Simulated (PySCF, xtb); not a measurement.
C₃H₄BrF, SMILES C/C(Br)=C\F.

Harmonic wavenumbers (cm⁻¹) from GFN2-xTB (xtb) at its own minimum, in rising order: 147, 207, 247, 274, 350, 403, 694, 779, 977, 1045, 1089, 1114, 1263, 1400, 1449, 1461, 1709, 3004, 3019, 3045, 3098.

Question: What does PBE-D3(BJ)/def2-SVP (PySCF) give at its own minimum? (An estimate is asked for; the answer gives what the named calculation found.)

Answer: 174, 220, 251, 281, 372, 409, 716, 807, 952, 1008, 1063, 1150, 1285, 1347, 1394, 1399, 1689, 2971, 3050, 3084, 3144. Paired by order, the mean absolute difference is 29 cm⁻¹ and the zero-point energies are 38.3 and 38.3 kcal/mol.
